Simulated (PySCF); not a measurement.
Predicted microwave data (PySCF 2.14.0, PBE0-D3(BJ)/def2-SVP geometry optimisation, gas phase) for one isomer of C3H7BrSi:

```
Rotational constants : A = 4570, B = 1439, C = 1214 MHz
Dipole components    : |μa| = 1.94 D, |μb| = 0.51 D, |μc| = 0.00 D
Inertial defect      : -45.49 u·Å²
κ                    : -0.87
```

Problem. Which structure is it? (One computed conformer of each.)
A. `[Br:1][SiH:2]1[CH2:3][CH2:4][CH2:5]1` with Br1–Si2–C3–C4 136°, Si2–C3–C4–C5 -23°, C3–C4–C5–Si2 23°, Br1–Si2–C5–C4 -136°
B. `[Br:1][SiH2:2][CH:3]1[CH2:4][CH2:5]1` with Br1–Si2–C3–C4 -36°

Solution. B. It is Br[SiH2]C1CC1, an asymmetric top, point group Cs. The candidates at the same level (rigid rotor, commonest isotopes):

```json
{"SMILES": "Br[SiH]1CCC1", "A (MHz)": "7268", "B (MHz)": "1189", "C (MHz)": "1119", "μa (D)": "1.90", "μb (D)": "0.00", "μc (D)": "0.03", "Δ (u·Å²)": "-42.78", "point group": "Cs", "rotor": "near-prolate asymmetric top"}
{"SMILES": "Br[SiH2]C1CC1", "A (MHz)": "4570", "B (MHz)": "1439", "C (MHz)": "1214", "μa (D)": "1.94", "μb (D)": "0.51", "μc (D)": "0.00", "Δ (u·Å²)": "-45.49", "point group": "Cs", "rotor": "asymmetric top"}
```

`Br[SiH]1CCC1` has A 59 % too high. In the right answer the mirror of this Cs structure is the ab plane, so μc vanishes by symmetry. No structure here is proved a minimum.

Of two timed runs behind this (PBE0-D3(BJ)/def2-SVP geometry optimisation; inputs of 12 atoms), the shorter took 31 s of wall time and the longer 2.6 min, on one thread of Arm Neoverse N1 or Intel Xeon Platinum 8488C. The hosts were shared with other jobs.
